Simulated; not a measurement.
Values are calculated unless marked as measured or tabulated.
Species: P3+. Configuration: [Ne] 3s2.

Code: a radial shooting solver on a logarithmic mesh with Libxc functionals. Model: non-relativistic Kohn-Sham, LDA (Slater exchange, Perdew-Wang correlation), spin-polarised, spherical densities, point nucleus.

Energy parts (Ry):
part                       energy
total                  -675.54723
kinetic                 674.16262
electron-nucleus      -1577.36998
Hartree                 269.26912
exchange-correlation    -41.60899

Orbitals (lengths in bohr, moments of r in powers of bohr; r(max) is where P^2 peaks):
orbital  occ.  eigenvalue (Ry)      <r^4>     <r>   r(max)    <r^2>
1s          2        -155.0537  0.0005516  0.1043  0.06824  0.01463
2s          2        -15.48007     0.1931  0.5224   0.4212   0.3252
2p          6        -11.98515     0.1882  0.4842   0.3533   0.2940
3s          2         -3.35392      15.77   1.671    1.472    3.190
3p          0         -2.61299      24.06   1.832    1.596    3.876
3d          0         -1.61733      55.21   2.191    1.829    5.632
4s          0         -1.28069      344.8   3.713    3.543    15.55
4f          0         -0.65069       1082   4.821    4.140    26.31

The highest occupied level is 3s at -45.632 eV. Virial ratio -V/T = 2.00205. The electron density at the nucleus is 2178 e/bohr^3. The density falls to 0.001 e/bohr^3 at r = 3.08 bohr. For comparison, the ionisation energy in NIST's Atomic Spectra Database is 51.444 eV (measured). In exact Kohn-Sham theory the highest level is minus the ionisation energy, but local and semilocal functionals leave it too shallow, through self-interaction and a potential that decays too fast; potentials with the right tail come closer.

The run behind this needed 0.08 s on one thread (processor not recorded).
